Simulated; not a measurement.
Isolated molecules relaxed with PBE0-D4/def2-TZVP; ΔE leaves out vibrations. CBS: MP2 limit from def2 TZ/QZ plus the TZ coupled-cluster correction, frozen cores. DFT in def2-TZVPP. B3LYP here is the variant with VWN-RPA as its local correlation; programs differ in this. HSE06 is defined as in plane-wave codes. Scalar relativity is left out up to krypton. One conformer a species, not always the lowest.

Consider the ligand exchange at a Zn–O bond: `FC(F)[O][ZnH]` + `C[SiH2]N` → `C[SiH2][NH][ZnH]` + `OC(F)F`.

```
             level  ΔE (kJ/mol)  difference from CCSD(T)/CBS
       LDA (SPW92)         27.9                         -6.7
            PBE-D4         33.0                         -1.6
         revPBE-D4         32.4                         -2.2
           BLYP-D4         37.9                          3.3
         r2SCAN-D4         36.2                          1.6
            B97M-V         38.8                          4.2
           PBE0-D4         33.0                         -1.6
          B3LYP-D4         37.9                          3.3
        r2SCAN0-D4         35.7                          1.1
          HSE06-D4         32.9                         -1.7
          BHLYP-D4         39.3                          4.7
      CAM-B3LYP-D4         39.0                          4.4
           ωB97M-V         36.9                          2.3
            B2PLYP         38.7                          4.1
            revPBE         38.0                          3.4
              BLYP         43.5                          8.9
            r2SCAN         37.0                          2.4
              PBE0         35.5                          0.9
             B3LYP         42.4                          7.8
           r2SCANh         36.8                          2.2
           r2SCAN0         36.6                          2.0
             HSE06         35.3                          0.7
             BHLYP         43.7                          9.1
         CAM-B3LYP         41.6                          7.0
           LC-ωPBE         36.8                          2.2
RPA@PBE/def2-TZVPP         33.7                         -0.9
       HF/def2-SVP         51.0                         16.4
      MP2/def2-SVP         38.9                          4.3
     CCSD/def2-SVP         41.9                          7.3
  CCSD(T)/def2-SVP         40.1                          5.5
     HF/def2-TZVPP         49.1                         14.5
    MP2/def2-TZVPP         30.1                         -4.5
SCS-MP2/def2-TZVPP         34.1                         -0.5
   CCSD/def2-TZVPP         35.8                          1.2
CCSD(T)/def2-TZVPP         33.6                         -1.0
     HF/def2-QZVPP         50.2                         15.6
    MP2/def2-QZVPP         31.1                         -3.5
SCS-MP2/def2-QZVPP         35.0                          0.4
      HF/CBS(def2)         50.4                         15.8
    CCSD/CBS(def2)         36.7                          2.1
       CCSD(T)/CBS         34.6                            0
```

Largest T1 diagnostic among the species: 0.015.

At CCSD(T), def2-SVP lies +5.6 kJ/mol from the extrapolated value and def2-TZVPP −0.9 kJ/mol. The D4 term adds −4.5 kJ/mol with B3LYP and −2.5 kJ/mol with PBE0; it sums over pairs of atoms, weighted by their polarisabilities, and B3LYP, whose exchange is more repulsive, gets the larger term. In def2-TZVPP, CCSD(T) changes the Hartree–Fock value by −15.5 kJ/mol (the triples alone add −2.2 kJ/mol) and MP2 by −18.9 kJ/mol.

Wall-clock times of runs on species here (6 to 11 atoms): HSE06-D4/def2-TZVPP single point, 1.6 s on 2 threads; revPBE-D4/def2-TZVPP single point (4 runs), 1.2 to 2.8 s each on 2 to 4 threads; BHLYP-D4/def2-TZVPP single point (4 runs), 1.4 to 4.6 s each on 2 to 4 threads; B3LYP-D4/def2-TZVPP single point (4 runs), 1.8 to 7 s each on 2 to 4 threads; MP2/def2-QZVPP single point (2 runs), 7.5 to 18 s each on 2 threads; PBE0-D4/def2-TZVP vibrational analysis (4 runs), 39 s to 2.6 min each on 2 to 4 threads. They ran on Arm Neoverse N1 or Intel Xeon Platinum 8488C (where recorded). Some hosts were shared, so the times are rough. The program was a development build.
